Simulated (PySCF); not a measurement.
## Working out the ionisation energy of Fm

Fm [Rn] 5f12 7s2 (high-spin determinant) → Fm⁺ [Rn] 5f12 7s1 (high-spin determinant). Calculation: PySCF 2.14, in cc-pVTZ-X2C; the spin-free X2C one-electron Hamiltonian (Gaussian nucleus). Frozen: [Kr] 4d10 4f14. Energies in hartree (1 hartree = 27.21139 eV):

```json
{"part": "UHF", "Fm (lower)": "-34718.058947", "Fm⁺ (upper)": "-34717.866165"}
{"part": "MP2 opposite-spin", "Fm (lower)": "-1.237052", "Fm⁺ (upper)": "-1.203382"}
{"part": "MP2 same-spin", "Fm (lower)": "-0.739789", "Fm⁺ (upper)": "-0.727134"}
```

**Question.** What does Hartree-Fock give?

**Answer.** (-34717.866165) − (-34718.058947) = 0.192782 hartree = 5.246 eV.

**Question.** What do MP2 and SCS-MP2 (6/5 opposite-spin, 1/3 same-spin) give?

**Answer.** The opposite-spin parts differ by 0.916 eV and the same-spin parts by 0.344 eV. MP2: 5.246 + (0.916) + (0.344) = 6.506 eV. SCS-MP2: 5.246 + 1.2 × (0.916) + (0.344)/3 = 6.460 eV.

A first-order spin-orbit estimate adds 0.000 eV to MP2 (valence and next inner shell), giving 6.506 eV against 6.5 ± 0.07 eV (semi-empirical (NIST evaluation); NIST Atomic Spectra Database, ionization energies).

One determinant can mix LS terms or lose the atom's symmetry, so its energy needn't be that of a pure term.

What remains against the reference includes basis incompleteness, the frozen core and correlation beyond second order.

Time and hardware: two of the runs behind this (PySCF) took 10 s of wall time each, on one thread of Arm Neoverse V2. The hosts were shared with other jobs. Work shared with other runs, such as the integrals, isn't counted.
